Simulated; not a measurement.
A set of 12 reactions (substitution), with CCSD(T)/CBS values in kJ/mol:

```tsv
reaction	ΔE
`NC(O)SS` + `B[SeH]` → `B[Se]C(N)O` + `SS`	16.8
`C[CH2][Ge][NH2]` + `[OH][In]([OH])[SH]` → `C[O][In]([OH])[SH]` + `[CH3][Ge][NH2]`	53.1
`[CH3][SnH]([NH2])[OH]` + `C[SiH](O)[SiH3]` → `CO[SiH](C)[SiH3]` + `[NH2][SnH2][OH]`	99.6
`Cc1ccc(C)nc1` + `O[Si](O)(F)F` → `CO[Si](O)(F)F` + `Cc1ccccn1`	65.3
`O=C[SiH2]O[SiH3]` + `O=C(S)[SeH]` → `O=C[Se]C(=O)S` + `[SiH3]O[SiH3]`	-2.0
`[SiH3]C([SiH3])[TeH]` + HCl → `[SiH3]C(Cl)[TeH]` + SiH₄	86.5
`[BH2][GeH2][O]C` + `NCS` → `CNCS` + `[BH2][GeH2][OH]`	-26.6
`[CH3][In]([Cl])[C]#N` + `C[SiH](N)N` → `C[SiH](N)NC#N` + `[CH3][InH][Cl]`	73.2
`[CH3][AlH][CH2][GeH3]` + `[OH][AlH][CH2]F` → `C[O][AlH][CH2]F` + `[AlH2][CH2][GeH3]`	107.0
`CCO[SiH2]Cl` + `OC(F)F` → `COC(F)F` + `CO[SiH2]Cl`	67.0
`C[SiH](C)C` + `[SH][Cd][Cl]` → `C[S][Cd][Cl]` + `C[SiH2]C`	68.6
`FC([SiH3])O[SiH3]` + NH₃ → `NC(F)O[SiH3]` + SiH₄	-10.4
```

Computed with an electronic-structure code on PBE0-D4/def2-TZVP structures; ΔE is electronic, products minus reactants. CCSD(T)/CBS is the MP2 limit (def2-TZVPP, def2-QZVPP) plus CCSD(T) − MP2 in def2-TZVPP, frozen cores. This one scheme is used for every species. Functionals use def2-TZVPP. B3LYP here is the variant with VWN-RPA as its local correlation; programs differ in this. Elements past krypton have def2 core potentials. For Cd, Ge, In, Se, Sn, Te outer-core shells are correlated without core-valence functions, which leaves a few kJ/mol of doubt a bond. Scalar relativity is left out up to krypton. Each species was taken in one conformer, which may not be the lowest.

Task: Give the mean, mean absolute and largest difference (level minus CCSD(T)/CBS, kJ/mol) for: r2SCAN-D4, PBE0-D4, B3LYP-D4, ωB97M-V, PBE, B3LYP, HF/def2-TZVPP, MP2/def2-TZVPP, SCS-MP2/def2-TZVPP, CCSD(T)/def2-TZVPP, SCS-MP2/def2-QZVPP, HF/CBS(def2), MP2/CBS(def2), CCSD/CBS(def2). (Best estimate.)

Result: The calculation gave: 
| level | mean | mean absolute | largest |
| --- | --- | --- | --- |
| r2SCAN-D4 | -5.5 | 6.1 | -25.3 |
| PBE0-D4 | -4.8 | 5.1 | -27.6 |
| B3LYP-D4 | -7.2 | 7.8 | -23.1 |
| ωB97M-V | -2.6 | 4.0 | -11.9 |
| PBE | -7.9 | 8.2 | -29.3 |
| B3LYP | -8.4 | 9.1 | -19.8 |
| HF/def2-TZVPP | -8.1 | 12.2 | -22.1 |
| MP2/def2-TZVPP | 0.8 | 3.6 | -9.0 |
| SCS-MP2/def2-TZVPP | -2.4 | 2.8 | -5.7 |
| CCSD(T)/def2-TZVPP | -2.0 | 2.3 | -5.7 |
| SCS-MP2/def2-QZVPP | -1.2 | 1.8 | -3.6 |
| HF/CBS(def2) | -8.1 | 12.2 | -22.5 |
| MP2/CBS(def2) | 2.8 | 4.5 | 9.6 |
| CCSD/CBS(def2) | 0.0 | 1.3 | 5.8 |

The largest T1 diagnostic in the set is 0.017, for `O=C[Se]C(=O)S` (customary mark 0.02).

CCSD(T)/CBS is a level of theory with its own doubt, and the functionals carry their triple-zeta basis error, so these figures describe this set and don't rank the functionals.

Wall-clock times of runs on species here (2 to 17 atoms): PBE0-D4/def2-TZVPP single point (47 runs), 0.2 to 14 s each on 2 to 4 threads, plus one NVIDIA H100 GPU for 3 of the runs; B97M-V/def2-TZVPP single point (35 runs), 0.7 to 23 s each on 2 to 4 threads, plus one NVIDIA H100 GPU for 2 of the runs; MP2/def2-QZVPP single point (39 runs), 4.7 to 70 s each on 2 to 4 threads, plus one NVIDIA H100 GPU for 4 of the runs; PBE0-D4/def2-TZVP vibrational analysis (34 runs), 1.5 s to 6.7 min each on 2 to 4 threads, plus one NVIDIA H100 GPU for 3 of the runs. They ran on various AMD EPYC, Arm Neoverse and Intel Xeon processors (where recorded). Some hosts and some GPUs were shared, and the program was a development build.
